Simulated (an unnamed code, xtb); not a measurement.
PBE-D3(BJ) against PBE0-D3(BJ) for InI3, multiplicity 1. Each level is taken at its own relaxed geometries (xtb for GFN2-xTB; the unnamed code for the rest; where no basis is named, def2-TZVP with def2 ECPs; DFT functionals carry a dispersion term only where D3 is named).

The structure compared is the lowest at PBE0-D3(BJ) among those that both levels reach and that pass the checks made (modes over 15 cm⁻¹, clear bonding, no singlet with degenerate open orbitals and, where defined, T1 under 0.022 for singlets or 0.03 for open shells and <S²> within 0.1 of the pure value). Its geometry at PBE0-D3(BJ):

```xyz
4

In    -0.0001     0.0000     0.0001
I      2.4844    -0.4479    -0.7636
I     -0.9508    -1.1845     2.1563
I     -1.5336     1.6325    -1.3927
```
Charge 0, spin multiplicity 1.

```tsv
quantity	GFN2-xTB	PBE-D3(BJ)	PBE0-D3(BJ)	PBE-D3(BJ) − PBE0-D3(BJ)
I[I]1[In][I]1 (Cs) above [I][In]([I])[I] (D3h) (kcal/mol)	-	26.7	35.9	-9.2
mean I–In bond (Å)	2.702	2.665	2.638	+0.028
highest mode (cm⁻¹)	251	219	231	-13
harmonic zero-point energy (kcal/mol)	1.14	1.04	1.10	-0.06
```

A dash: that level gave no like point that passes the checks.

Energy differences are electronic, without zero-point terms. The ab initio and DFT runs are restricted. Only some starts were tried; other isomers or loose complexes may lie lower. Modes are matched by rank, not by symmetry. 

PBE0-D3(BJ) is itself an approximate functional, so these are differences between two approximations. Differences are taken before rounding.
Bonds are judged by distance (1.2 times the sum of covalent radii, 1.32 for bridging hydrogen, 1.5 where pieces are held stiffly; atoms across a flat four-ring of two O, N, S or halogen bridges, and doubly bridged s-block atoms, are not joined).
